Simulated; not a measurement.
`C[O][Ga]([F])[F]` + HI → `[F][Ga]([F])[I]` + CH₃OH at 600 K and 1 bar (ligand exchange at a Ga–O bond).

Calculated with an electronic-structure code (gas phase, PBE0-D4/def2-TZVP geometries, no zero-point term in ΔE). CBS: MP2 limit from def2 TZ/QZ plus the TZ coupled-cluster correction, frozen cores. This one scheme is used for every species. Elements past krypton have def2 core potentials. For Ga, I outer-core shells are correlated without core-valence functions, which leaves a few kJ/mol of doubt a bond. Scalar relativity is left out up to krypton. Each species was taken in one conformer, which may not be the lowest.

| species | CCSD(T)/CBS energy (Eh) | H − E (kJ/mol) | S (J/(mol·K)) |
| --- | --- | --- | --- |
| `C[O][Ga]([F])[F]` | -2238.65049 | 175.8 | 436.9 |
| HI | -298.03592 | 31.6 | 227.0 |
| `[F][Ga]([F])[I]` | -2421.09887 | 52.5 | 385.6 |
| CH₃OH | -115.61712 | 163.6 | 277.3 |

H − E and S are ideal-gas, rigid-rotor, harmonic terms from PBE0-D4/def2-TZVP, for one conformer and one mirror image of each species. 1 Eh = 2625.50 kJ/mol, R = 8.31446 J/(mol·K).

Question: By hand: ΔE, ΔH, ΔS and ΔG.

Answer: ΔE = (-2421.09887) + (-115.61712) − (-2238.65049) − (-298.03592) = -0.02958 Eh = -77.7 kJ/mol. Δ(H − E) = 52.5 + 163.6 − 175.8 − 31.6 = 8.7, so ΔH = -69.0 kJ/mol. ΔS = 385.6 + 277.3 − 436.9 − 227.0 = -1.0 J/(mol·K). ΔG = -69.0 − 600 × (-1.0)/1000 = -68.4 kJ/mol.

Question: By hand: the equilibrium constant, and the temperature at which ΔG would vanish if ΔH and ΔS stayed fixed.

Answer: log₁₀ K = −ΔG/(RT ln 10) = 6.0. ΔG = 0 at ΔH/ΔS = 69000 K, far beyond where these terms or the molecules hold.

The number of gas molecules stays the same, so ΔS is small and ΔH decides. A doubt of 5 kJ/mol in ΔE shifts log₁₀ K by 0.4 here. Other conformers and mirror images would add mixing entropy, several J/(mol·K) or more a flexible species. Modes under 60 cm⁻¹, often nearly free rotors, make the harmonic entropy too high. These are equilibria of isolated gas molecules and say nothing of rates. Largest T1 diagnostic: 0.014 (customary marks: 0.02 for closed shells, 0.045 for open ones).

Wall times of runs on species here (2 to 8 atoms): PBE0-D4/def2-TZVP relaxation (4 runs), 2 s to 2 min each; PBE0-D4/def2-TZVP vibrational analysis (4 runs), 3.6 s to 5.2 min each. They ran on 2 to 4 threads of Arm Neoverse V2 (where recorded). Some hosts were shared with other jobs. The program was a development build.
